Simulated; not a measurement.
The same path of CH₅AlOSi (9 atoms, charge 0, multiplicity 1) was run twice with different band settings. The coordinate that changes most is the dihedral C2–Si3–Al4–H8.

Method: RKS PBE0/def2-SVP.

Relaxed end points:

```xyz
9
Properties=species:S:1:pos:R:3
O -1.422 1.364 -0.598
C -0.152 1.514 -0.231
Si 1.032 0.288 0.278
Al 0.172 -1.913 0.286
H -1.673 0.429 -0.560
H 0.129 2.577 -0.275
H 2.344 0.914 0.599
H -1.362 -1.925 -0.178
H 0.932 -3.248 0.679
```

```xyz
9
Properties=species:S:1:pos:R:3
O -1.423 1.367 -0.599
C -0.152 1.514 -0.231
Si 1.031 0.287 0.276
Al 0.173 -1.914 0.286
H -1.676 0.432 -0.562
H 0.130 2.577 -0.274
H 2.342 0.913 0.599
H 0.936 -3.247 0.682
H -1.361 -1.929 -0.177
```

Common settings: movable images 5; climbing image yes; optimiser quadratic models (default); start path through a guess of the saddle point; force threshold 0.05 eV/Å; iteration limit 60; end points relaxed.

| run | spring |
| --- | --- |
| 1 | 5.0 eV/Å² |
| 2 | 2.0 to 10.0 eV/Å², energy-weighted |

Q: What does each run give, and how far can it be trusted?

A: Run 1: converged after 8 iterations, highest image 0.383 eV above the first end. A vibrational analysis at the climbing image gives one clearly imaginary mode, 266i cm⁻¹: a first-order saddle point.
Run 2: converged after 9 iterations, highest image 0.384 eV above the first end. Another band between the same ends (5 images) ends at a top of the same energy, where a vibrational analysis finds 1 clearly imaginary mode.

Wall time of the runs: PBE0/def2-SVP relaxation (2 runs, 9 atoms), 48 to 55 s each; PBE0/def2-SVP vibrational analysis, 2 min; PBE0/def2-SVP path search (2 runs, 9 atoms), 2.5 to 2.9 min each. They ran on one thread of Arm Neoverse V2. Launch command: `dft run input.yaml --threads 1 --pin off --max-ram 2048MiB --backend cpu --events-out ev --progress --plain --runs-dir out`. Each time covers all that its run computed. The hosts were shared with other jobs. The program was a development build.
